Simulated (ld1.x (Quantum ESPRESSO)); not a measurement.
## Which change was made? (Ni, ultrasoft)

ld1.x (Quantum ESPRESSO) 7.5 input, shortened:

```
&input
   title='Ni', zed=28., rel=1, dft='PZ', iswitch=3,
   config='[Ar] 3d8 4s2 4p0 4f-2'
 /
 &inputp
   pseudotype=3, tm=.true., lloc=-1, rcloc=1.55,
   nlcc=.false.,
   which_augfun='PSQ', rmatch_augfun_nc=.true.
 /
8
4S  1  0   2.00   0.00  1.85  2.20  0.0
4S  1  0   0.00   4.00  1.85  2.20  0.0
3P  2  1   6.00   0.00  1.10  1.20  0.0
4P  3  1   0.00   0.00  1.10  1.20  0.0
3D  3  2   8.00   0.00  1.15  1.25  0.0
3D  3  2   0.00   3.40  1.15  1.25  0.0
4F  4  3  -2.00   0.20  1.30  1.65  0.0
4F  4  3  -2.00   1.70  1.30  1.65  0.0
 &test
   configts(1)='3p6 3d8 4s2 4p0'
 /
```

Cutoffs, loose and tight: the cutoffs (Ry, on a coarse ladder) from which the occupation-weighted sum of valence levels, in a spherical-Bessel basis at the reference potential, stays within 10 and 1 mRy of its value at 400 Ry. They do not see the model core or the augmentation charge, which bear on the density cutoff. Test errors are all-electron minus pseudo excitation energies from the reference, over the configurations 3p6 3d8 4s1 4p0; 3p6 3d8 4s0 4p0; 3p6 3d7 4s0 4p0; 3p6 3d9 4s0 4p0; 3p6 3d8 4s0 4p1; 3p6 3d8 4s1 4p1; 3p6 3d7 4s2 4p1 (two spin-polarised tests are not counted in the largest error); variants that change the core or the reference have their own tests. The largest error is taken over the tests solved by every variant that gives reliable tests at all, those not shown here included: 3p6 3d7 4s0 4p0; 3p6 3d7 4s2 4p1; 3p6 3d8 4s0 4p0; 3p6 3d8 4s0 4p1; 3p6 3d8 4s1 4p0; 3p6 3d8 4s1 4p1; 3p6 3d9 4s0 4p0.

The base gives: outcome: generated; cutoff, loose: 90 Ry; cutoff, tight: 160 Ry; bound ghosts: none; largest test error (meV): -62.

(1) After one change the result is: outcome: generated; cutoff, loose: 50 Ry; cutoff, tight: 90 Ry; bound ghosts: none; largest test error (meV): test run stopped at test 2 of 9 (negative rho), 1 before it not solved. Which change was it?
A. all radii scaled by about 0.80 (s 1.76, p 0.96, d 1.00, f 1.32 bohr, rcut 1.48/0.88/0.92/1.04); local potential all-electron potential smoothed inside 1.24 bohr (lloc = -1)
B. all radii scaled by about 1.25 (s 2.76, p 1.50, d 1.56, f 2.06 bohr, rcut 2.32/1.38/1.44/1.62); local potential all-electron potential smoothed inside 1.94 bohr (lloc = -1)
C. all radii scaled by about 1.03 (s 2.28, p 1.24, d 1.30, f 1.70 bohr, rcut 1.92/1.14/1.20/1.34); local potential all-electron potential smoothed inside 1.60 bohr (lloc = -1)
D. all radii scaled by about 1.14 (s 2.50, p 1.36, d 1.42, f 1.88 bohr, rcut 2.10/1.26/1.30/1.48); local potential all-electron potential smoothed inside 1.76 bohr (lloc = -1)

## Answers

(1) B. The others give: all radii scaled by about 1.03 (s 2.28, p 1.24, d 1.30, f 1.70 bohr, rcut 1.92/1.14/1.20/1.34); local potential all-electron potential smoothed inside 1.60 bohr (lloc = -1) → outcome: failed: compute_chi: n is too large | all radii scaled by about 0.80 (s 1.76, p 0.96, d 1.00, f 1.32 bohr, rcut 1.48/0.88/0.92/1.04); local potential all-electron potential smoothed inside 1.24 bohr (lloc = -1) → outcome: failed: chargeps: negative rho | all radii scaled by about 1.14 (s 2.50, p 1.36, d 1.42, f 1.88 bohr, rcut 2.10/1.26/1.30/1.48); local potential all-electron potential smoothed inside 1.76 bohr (lloc = -1) → outcome: generated; cutoff, loose: 60 Ry; cutoff, tight: 110 Ry; bound ghosts: none; largest test error (meV): test run stopped at test 5 of 9 (negative rho), 4 before it not solved.

Run times: 5 timed runs behind this (2 unconverged or failed) lasted 0.68 to 6.5 s of wall time each (median 3.3 s), on one thread (processor not recorded).
